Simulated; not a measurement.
A set of 12 reactions (ligand exchange), with CCSD(T)/CBS values in kJ/mol:

| reaction | ΔE |
| --- | --- |
| `[SiH3]C1[SiH2][SiH2]1` + `C[SiH](O)S` → `C[SiH](O)S[SiH3]` + `C1[SiH2][SiH2]1` | -71.4 |
| `BCCOC` + `CCNC(C)(C)C` → `BN(CC)C(C)(C)C` + `CCOC` | -153.7 |
| `F[SiH](F)O[SiH2]Cl` + CH₃OH → `CO[SiH](F)O[SiH2]Cl` + H–F | 36.4 |
| `[SiH3][InH][SeH]` + HCl → `[Cl][InH][SeH]` + SiH₄ | -89.6 |
| `[NH2][Zn][CH2]O` + H–F → `O[CH2][Zn][F]` + NH₃ | -61.5 |
| `[NH2][Ti]([NH2])([OH])[F]` + H–F → `[NH2][Ti]([OH])([F])[F]` + NH₃ | -95.1 |
| `F[SiH](F)O[SiH2]Cl` + H₂S → `F[SiH](F)O[SiH2]S` + HCl | 41.4 |
| `[CH3][In]([NH2])[SH]` + `O[SiH3]` → `[NH2][In]([SH])[O][SiH3]` + CH₄ | -69.6 |
| `[CH3][In]([NH2])[SH]` + CH₃OH → `C[O][In]([NH2])[SH]` + CH₄ | -42.6 |
| `O[SiH](F)[O][GaH2]` + H₂S → `F[SiH](S)[O][GaH2]` + H₂O | 44.3 |
| `C[Si](O)(O)Cl` + NH₃ → `C[Si](N)(O)Cl` + H₂O | 45.1 |
| `O[SiH2]C[SiH2]Cl` + `CO[SiH](O)F` → `CO[SiH](F)O[SiH2]Cl` + `C[SiH2]O` | -106.5 |

Computed with an electronic-structure code on PBE0-D4/def2-TZVP structures; ΔE is electronic, products minus reactants. CCSD(T)/CBS is the MP2 limit (def2-TZVPP, def2-QZVPP) plus CCSD(T) − MP2 in def2-TZVPP, frozen cores. This one scheme is used for every species. DFT in def2-TZVPP. B3LYP here is the variant with VWN-RPA as its local correlation; programs differ in this. Elements past krypton have def2 core potentials. For Ga, In, Se, Ti outer-core shells are correlated without core-valence functions, which leaves a few kJ/mol of doubt a bond. Scalar relativity is left out up to krypton. Each species was taken in one conformer, which may not be the lowest. Close contacts that the SMILES don't draw, and that count in the energies: H···Si 1.62 Å in `[SiH3]C1[SiH2][SiH2]1`; Ga···O 2.28 Å in `O[SiH](F)[O][GaH2]`; Ga···S 2.65 Å in `F[SiH](S)[O][GaH2]`.

Q: Give the mean, mean absolute and largest difference (level minus CCSD(T)/CBS, kJ/mol) for: PBE-D4, PBE0-D4, B3LYP-D4, PBE, PBE0, B3LYP, MP2/def2-TZVPP, CCSD/def2-TZVPP, CCSD(T)/def2-TZVPP, HF/def2-QZVPP, MP2/def2-QZVPP, SCS-MP2/def2-QZVPP, MP2/CBS(def2), CCSD/CBS(def2). (Estimate.)

A: The calculation gave: 
```tsv
level	mean	mean absolute	largest
PBE-D4	-0.7	6.9	-17.0
PBE0-D4	0.3	5.7	-10.7
B3LYP-D4	-2.2	3.3	-13.2
PBE	0.6	8.4	-17.4
PBE0	1.4	7.3	-14.2
B3LYP	-0.3	7.3	-19.6
MP2/def2-TZVPP	0.6	2.7	8.6
CCSD/def2-TZVPP	1.9	3.7	11.4
CCSD(T)/def2-TZVPP	1.4	2.8	6.1
HF/def2-QZVPP	-2.3	17.5	31.0
MP2/def2-QZVPP	-0.4	2.1	5.8
SCS-MP2/def2-QZVPP	-1.0	3.1	-7.2
MP2/CBS(def2)	-0.8	2.7	5.6
CCSD/CBS(def2)	0.5	2.4	5.3
```

The largest T1 diagnostic in the set is 0.024, for `[NH2][Ti]([NH2])([OH])[F]` (customary mark 0.02).

CCSD(T)/CBS is a level of theory with its own doubt, and the functionals carry their triple-zeta basis error, so these figures describe this set and don't rank the functionals.

Wall times of runs on species here (2 to 24 atoms): PBE-D4/def2-TZVPP single point (36 runs), 0.2 to 10 s each on 2 to 4 threads, plus one NVIDIA H100 GPU for 3 of the runs; B3LYP-D4/def2-TZVPP single point (36 runs), 0.25 to 21 s each on 2 to 4 threads, plus one NVIDIA H100 GPU for 3 of the runs; PBE0-D4/def2-TZVP relaxation (36 runs), 0.6 s to 4 min each on 2 to 4 threads, plus one NVIDIA H100 GPU for 4 of the runs; PBE0-D4/def2-TZVP vibrational analysis (30 runs), 0.8 s to 6.7 min each on 2 to 4 threads. They ran on various AMD EPYC, Arm Neoverse and Intel Xeon processors (where recorded). Some hosts and some GPUs were shared, so the times are rough. The program was a development build.
